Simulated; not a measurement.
Task: Charge is removed step by step from the 4f up level of Pr3+, starting from [Xe] 4f(up 2, down 0). Code: a radial shooting solver on a logarithmic mesh with Libxc functionals. Model: scalar-relativistic Kohn-Sham, PBE, spin-polarised, spherical densities, point nucleus. At the starting occupation the eigenvalue is -30.416 eV. Estimate the energy to remove one whole electron from this level, the eigenvalue at the end, and how far E(n) bends from a straight line.

Result: Delta-SCF 39.527 eV; final eigenvalue -48.927 eV; the deviation from the straight line is -2.316 eV at 0.5 electron removed, the largest on the grid computed. Slater's transition state (half an electron removed) gives 39.385 eV. Integrating minus the eigenvalue over the occupation (Janak's theorem) gives 39.481 eV. In this scalar-relativistic scheme the density is built from large components alone, so the theorem holds only approximately. The mean slope of the eigenvalue, de/dn, is 18.5 eV per electron. Ionisation energy of Pr3+ in the NIST Atomic Spectra Database: 38.98 eV (semi-empirical).

Run times: 11 timed runs behind this took 0.18 to 0.25 s of wall time each (median 0.21 s), on one thread (processor not recorded).
